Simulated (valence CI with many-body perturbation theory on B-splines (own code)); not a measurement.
The numbers below are computed, except where a source is named.
**Fr LXXXII: magnetic and hyperfine properties of the levels**

Method: relativistic CI+MBPT: four valence electrons over a frozen Dirac-Fock core [He], a basis of 11 s, 11 p, 9 d, 7 f, 5 g, 2 h, 1 i functions for each j, with the one-electron correlation potential Σ1 (screened to all orders), the two-electron term Σ2, the three-electron term Σ3, Breit, model QED; selected single and double excitations, second order for the rest (own B-spline code, finite nucleus).

The last digits are not significant, and no measured levels were compared; by estimate large intervals hold to a few tenths of a per cent, small ones and those within an open d or f shell to about a per cent. Among the levels kept, up to 280 cm⁻¹ of a level comes from second order outside the variational space, and about a tenth of that is noise between levels of different J, which matters for small intervals.

A/g_I is the dipole constant over the nuclear g factor μ/I (μ in nuclear magnetons, uniformly magnetised nucleus), B/Q the quadrupole constant per barn. Both hold the static response of the core; the bare values leave it out. Large factors of s and p1/2 electrons are usually good to 5 to 10 %; those of open d and f shells near neutrality can be off by tens of per cent, and small factors of p3/2, d and f electrons come from cancelling terms and can be off by a factor of two or in sign, in half-filled shells by more. B is blank for J = 1/2, where it vanishes, and for nearly pure S terms. Energies count from the lowest level. Levels with J = 0 are left out.

Levels are named by their leading jj configuration (3d3/2^4 stands for four electrons in 3d with j = 3/2), which in mixed levels can hold well under half, so a name can repeat and another be missing. Letters in brackets count levels of one name in rising energy.

| Level | E (eV) | g | A/g_I (MHz) | A/g_I bare | B/Q (MHz/b) | B/Q bare |
| --- | --- | --- | --- | --- | --- | --- |
| (2s^2 2p1/2 2p3/2) J=1 | 3035 | 1.456 | -2570000 | -2520000 | 1470000 | 1470000 |
| (2s^2 2p1/2 2p3/2) J=2 | 3052 | 1.114 | 5430000 | 5440000 | 2830000 | 2840000 |
| (2s 2p1/2^2 2p3/2) J=2 | 3434 | 1.462 | 1.38e+07 | 1.37e+07 | 2860000 | 2870000 |
| (2s 2p1/2^2 2p3/2) J=1 | 3544 | 1.109 | -1.10e+07 | -1.09e+07 | 1580000 | 1580000 |
| (2s^2 2p3/2^2) J=2 | 6127 | 1.279 | 1450000 | 1470000 | 94800 | 94900 |
| (2s 2p1/2 2p3/2^2) J=2 [a] | 6436 | 1.534 | 9520000 | 9470000 | 284000 | 284000 |
| (2s 2p1/2 2p3/2^2) J=3 | 6482 | 1.276 | 1.24e+07 | 1.24e+07 | -7500 | -7550 |
| (2s 2p1/2 2p3/2^2) J=1 [a] | 6597 | 1.291 | -1.41e+07 | -1.39e+07 | -615000 | -616000 |
| (2s 2p1/2 2p3/2^2) J=2 [b] | 6604 | 1.028 | -1200000 | -1110000 | -199000 | -199000 |
| (2s 2p1/2 2p3/2^2) J=1 [b] | 6610 | 1.265 | 3.35e+07 | 3.32e+07 | 378000 | 379000 |
| (2p1/2^2 2p3/2^2) J=2 | 7026 | 1.287 | 1360000 | 1420000 | 91200 | 91300 |
| (2s 2p3/2^3) J=2 | 9603 | 1.429 | 1.40e+07 | 1.39e+07 | -2970000 | -2980000 |
| (2s 2p3/2^3) J=1 | 9712 | 1.132 | -1.12e+07 | -1.10e+07 | -1350000 | -1350000 |
| (2p1/2 2p3/2^3) J=1 | 10086 | 1.456 | -2670000 | -2570000 | -1460000 | -1460000 |
| (2p1/2 2p3/2^3) J=2 | 10104 | 1.107 | 5420000 | 5440000 | -3020000 | -3020000 |
| (2s^2 2p1/2 3s) J=1 | 15396 | 1.283 | 1.63e+07 | 1.62e+07 | -18200 | -18200 |
| (2s^2 2p1/2 3p1/2) J=1 | 15507 | 0.615 | 1.15e+07 | 1.14e+07 | -4170 | -4180 |
| (2s 2p1/2^2 3s) J=1 | 15763 | 1.971 | 3.31e+07 | 3.28e+07 | 5150 | 5150 |
| (2s 2p1/2^2 3p1/2) J=1 | 15889 | 1.305 | 2.83e+07 | 2.81e+07 | -7610 | -7620 |
| (2s^2 2p1/2 3p3/2) J=2 | 16433 | 1.133 | 4710000 | 4710000 | 906000 | 907000 |
| (2s^2 2p1/2 3p3/2) J=1 | 16434 | 1.492 | -3800000 | -3770000 | 457000 | 458000 |
| (2s^2 2p1/2 3d3/2) J=2 | 16512 | 0.731 | 4590000 | 4580000 | 180000 | 181000 |
| (2s^2 2p1/2 3d3/2) J=1 | 16540 | 0.823 | -4060000 | -4050000 | 83400 | 83900 |
| (2s^2 2p1/2 3d5/2) J=2 | 16748 | 1.288 | -1870000 | -1860000 | 204000 | 205000 |
| (2s^2 2p1/2 3d5/2) J=3 | 16754 | 1.082 | 3010000 | 3000000 | 173000 | 174000 |
| (2s 2p1/2^2 3p3/2) J=2 | 16808 | 1.466 | 1.22e+07 | 1.21e+07 | 852000 | 853000 |
| (2s 2p1/2^2 3p3/2) J=1 | 16813 | 1.145 | -1.23e+07 | -1.22e+07 | 462000 | 463000 |
| (2s 2p1/2^2 3d3/2) J=1 | 16885 | 0.477 | -1.26e+07 | -1.24e+07 | 82600 | 83100 |
| (2s 2p1/2^2 3d3/2) J=2 | 16891 | 1.084 | 1.30e+07 | 1.29e+07 | 161000 | 162000 |
| (2s 2p1/2^2 3d5/2) J=3 | 17117 | 1.312 | 8660000 | 8580000 | 167000 | 168000 |
| (2s 2p1/2^2 3d5/2) J=2 | 17138 | 1.040 | -8410000 | -8330000 | 136000 | 137000 |

Timing: the run behind this needed 3.3 min of wall time on one thread of Arm Neoverse V2. The host was shared, so the time is rough.
